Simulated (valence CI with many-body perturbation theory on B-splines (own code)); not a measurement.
# E1 line list for Cf¹⁶⁺

Calculated by configuration interaction combined with many-body perturbation theory (CI+MBPT): four valence electrons over a frozen Dirac-Fock core [Xe] 4f14 5d10, a basis of 7 s, 7 p, 7 d, 7 f, 4 g, 2 h functions for each j, with the one-electron correlation potential Σ1, the two-electron term Σ2, the three-electron term Σ3, Breit, model QED; selected CI, second order for the rest, scaled by the run's own slope (own B-spline code, finite nucleus).

No measured levels were compared; by estimate terms of the open shell hold to a few per cent of their energy, and close levels can change places; configurations with another count of f electrons can be misplaced by thousands of cm⁻¹. Among the levels kept, up to 270 cm⁻¹ of a level comes from second order outside the variational space, and about a tenth of that is noise between levels of different J, which matters for small intervals.

Lines 1 to 50 of 500 in falling wavelength, among levels below 470110 cm⁻¹, chosen from the strongest by gf and those to the six lowest levels. Wavelengths and rates use the calculated energies, so an error of 2000 cm⁻¹ moves a line at 53.22 nm by 1.1 % and its rate by three times that or more. Electric multipoles are in the length gauge, E1 and E2 with the static RPA response of the core. Weak lines are less certain than strong ones. Lines between different terms over intervals too small for the method are left out, as are lines whose strength nearly cancels. Where a level lies close to another of its J and parity, the split of strength between their lines is uncertain. The highest levels of a list are the least certain.

Levels are named by their leading jj configuration (3d3/2^4 stands for four electrons in 3d with j = 3/2), which in mixed levels can hold well under half, so a name can repeat and another be missing. Letters in brackets count levels of one name in rising energy.

```
λ vac (nm)                           Upper                       Lower   A (s⁻¹)  S (a.u.) with core polarisation  S without
     53.22      (5f5/2^2 6s 6p1/2) J=4 [a]      (5f7/2 6s^2 6p1/2) J=4  2.30e+07                         1.54e-02   2.26e-02
     52.81  (5f5/2 6s 6p1/2 6p3/2) J=3 [a]      (6s^2 6p1/2 6p3/2) J=2  8.16e+07                         4.15e-02   6.16e-02
     51.88  (5f5/2 6s 6p1/2 6p3/2) J=2 [a]      (5f5/2 6s^2 6p3/2) J=1  1.24e+08                         4.26e-02   6.38e-02
     50.53  (5f5/2 5f7/2 6s 6p1/2) J=5 [a]      (5f5/2 5f7/2 6s^2) J=6  5.33e+07                         3.73e-02   5.49e-02
     50.28          (5f5/2^2 6s 6p1/2) J=5      (5f5/2 5f7/2 6s^2) J=5  9.55e+07                         6.59e-02   9.66e-02
     50.28  (5f5/2 5f7/2 6s 6p1/2) J=3 [d]          (5f7/2^2 6s^2) J=2  1.52e+08                         6.68e-02   9.80e-02
     50.19      (5f7/2 6s 6p1/2 6p3/2) J=5      (5f7/2 6s^2 6p3/2) J=5  7.92e+07                         5.44e-02   8.12e-02
     50.16  (5f5/2 5f7/2 6s 6p1/2) J=5 [a]      (5f5/2 5f7/2 6s^2) J=4  1.74e+08                         1.19e-01   1.74e-01
     49.97  (5f5/2 5f7/2 6s 6p1/2) J=2 [a]      (5f5/2 5f7/2 6s^2) J=2  1.29e+08                         3.98e-02   5.85e-02
     49.83             (5f5/2^3 6p1/2) J=5  (5f5/2^2 5f7/2 6s) J=5 [b]  3.98e+08                         2.68e-01   3.88e-01
     49.56  (5f5/2 6s 6p1/2 6p3/2) J=3 [a]      (5f5/2 6s^2 6p3/2) J=2  1.04e+08                         4.38e-02   6.63e-02
     49.34          (5f5/2^2 6s 6p1/2) J=5      (5f7/2 6s^2 6p1/2) J=4  5.04e+07                         3.29e-02   4.81e-02
     49.20      (5f5/2^2 6s 6p1/2) J=4 [a]          (5f5/2^2 6s^2) J=4  3.69e+08                         1.95e-01   2.86e-01
     49.02  (5f5/2 5f7/2 6s 6p1/2) J=2 [b]      (5f5/2 5f7/2 6s^2) J=1  1.50e+08                         4.36e-02   6.40e-02
     48.99  (5f5/2 5f7/2 6s 6p1/2) J=4 [a]      (5f5/2 5f7/2 6s^2) J=3  2.74e+08                         1.43e-01   2.10e-01
     48.82  (5f5/2 5f7/2 6s 6p3/2) J=6 [a]      (5f7/2 6s^2 6p3/2) J=5  2.95e+08                         2.20e-01   3.30e-01
     48.65      (5f7/2 6s 6p1/2 6p3/2) J=4      (5f7/2 6s^2 6p3/2) J=4  7.29e+07                         3.73e-02   5.54e-02
     48.62          (5f5/2^2 6s 6p3/2) J=1      (5f5/2 6s^2 6p3/2) J=1  3.99e+08                         6.79e-02   1.02e-01
     48.58      (5f5/2 6s 6p1/2 6p3/2) J=5      (5f7/2 6s^2 6p3/2) J=5  3.31e+08                         2.06e-01   3.08e-01
     48.34  (5f5/2 5f7/2 6s 6p3/2) J=2 [b]      (5f7/2 6s^2 6p3/2) J=2  1.34e+08                         3.74e-02   5.70e-02
     48.26          (5f5/2 6s 6p1/2^2) J=3      (5f7/2 6s^2 6p1/2) J=4  2.37e+07                         9.22e-03   1.36e-02
     48.09  (5f5/2 6s 6p1/2 6p3/2) J=2 [a]      (5f5/2 6s^2 6p3/2) J=3  2.46e+08                         6.75e-02   1.01e-01
     48.06          (5f5/2 6s 6p1/2^2) J=3          (5f5/2^2 6s^2) J=2  8.15e+07                         3.13e-02   4.54e-02
     47.98      (5f5/2^2 5f7/2 6s) J=5 [b]          (5f7/2^2 6s^2) J=4  1.04e+08                         6.21e-02   9.09e-02
     47.92  (5f5/2 6s 6p1/2 6p3/2) J=1 [a]      (5f5/2 6s^2 6p3/2) J=2  3.00e+08                         4.89e-02   7.32e-02
     47.88      (5f5/2^2 5f7/2 6s) J=1 [a]      (5f5/2 5f7/2 6s^2) J=1  2.36e+08                         3.83e-02   5.62e-02
     47.79  (5f5/2 5f7/2 6s 6p1/2) J=2 [c]      (5f5/2 5f7/2 6s^2) J=1  1.48e+08                         3.98e-02   5.84e-02
     47.70  (5f5/2 5f7/2 6s 6p3/2) J=5 [a]      (5f7/2 6s^2 6p3/2) J=4  6.48e+07                         3.82e-02   5.66e-02
     47.63          (5f5/2 6s 6p1/2^2) J=2          (5f5/2^2 6s^2) J=2  3.79e+07                         1.01e-02   1.46e-02
     47.51      (5f5/2^2 6s 6p1/2) J=4 [b]      (5f5/2 5f7/2 6s^2) J=5  2.44e+08                         1.16e-01   1.71e-01
     47.38      (5f5/2^2 5f7/2 6s) J=5 [a]      (5f5/2 5f7/2 6s^2) J=4  4.35e+08                         2.51e-01   3.69e-01
     47.28      (5f5/2^2 6s 6p1/2) J=3 [a]      (5f7/2 6s^2 6p1/2) J=4  3.58e+07                         1.31e-02   1.91e-02
     47.25      (5f5/2^2 6s 6p1/2) J=1 [a]          (5f5/2^2 6s^2) J=2  1.00e+09                         1.56e-01   2.31e-01
     47.20  (5f5/2 5f7/2 6s 6p1/2) J=5 [c]          (5f7/2^2 6s^2) J=6  1.93e+08                         1.10e-01   1.63e-01
     47.19  (5f5/2 5f7/2 6s 6p1/2) J=5 [a]      (5f5/2 5f7/2 6s^2) J=5  9.92e+07                         5.66e-02   8.29e-02
     47.17  (5f5/2 5f7/2 6s 6p1/2) J=4 [a]      (5f5/2 5f7/2 6s^2) J=5  8.90e+07                         4.15e-02   6.09e-02
     47.13  (5f5/2 6s 6p1/2 6p3/2) J=4 [a]      (5f5/2 6s^2 6p3/2) J=3  3.11e+08                         1.45e-01   2.17e-01
     47.11      (5f5/2^2 6s 6p1/2) J=1 [b]      (5f5/2 5f7/2 6s^2) J=1  3.91e+08                         6.05e-02   8.87e-02
     47.08  (5f5/2 6s 6p1/2 6p3/2) J=4 [b]      (5f5/2 6s^2 6p3/2) J=4  3.41e+08                         1.58e-01   2.38e-01
     47.08      (5f5/2 5f7/2^2 6s) J=3 [a]          (5f7/2^2 6s^2) J=2  2.21e+08                         7.98e-02   1.17e-01
     47.04  (5f5/2 5f7/2 6s 6p1/2) J=6 [b]      (5f5/2 5f7/2 6s^2) J=6  2.96e+08                         1.98e-01   2.90e-01
     46.98  (5f5/2 5f7/2 6s 6p3/2) J=4 [a]      (5f7/2 6s^2 6p3/2) J=3  1.60e+08                         7.37e-02   1.11e-01
     46.88  (5f5/2 5f7/2 6s 6p1/2) J=2 [a]      (5f5/2 5f7/2 6s^2) J=3  2.21e+08                         5.62e-02   8.30e-02
     46.77      (5f5/2^2 6s 6p1/2) J=2 [a]      (5f5/2 6s^2 6p1/2) J=2  2.92e+08                         7.37e-02   1.09e-01
     46.76  (5f5/2 5f7/2 6s 6p1/2) J=3 [a]      (5f7/2 6s^2 6p1/2) J=4  1.43e+08                         5.07e-02   7.47e-02
     46.73      (5f5/2^2 5f7/2 6s) J=6 [b]          (5f7/2^2 6s^2) J=6  2.86e+08                         1.87e-01   2.75e-01
     46.61      (5f5/2 5f7/2^2 6s) J=7 [b]          (5f7/2^2 6s^2) J=6  6.20e+08                         4.65e-01   6.81e-01
     46.61      (5f5/2^2 6s 6p1/2) J=3 [b]      (5f5/2 5f7/2 6s^2) J=3  4.88e+08                         1.71e-01   2.50e-01
     46.58          (5f5/2^2 6s 6p3/2) J=4      (5f5/2 6s^2 6p3/2) J=3  1.26e+08                         5.64e-02   8.54e-02
     46.57  (5f5/2 5f7/2 6s 6p1/2) J=3 [a]          (5f5/2^2 6s^2) J=2  2.53e+08                         8.84e-02   1.30e-01
```

Run time: the run behind this took 5.9 min on one thread of Intel Xeon at 2.3 GHz. The host was shared with other jobs.
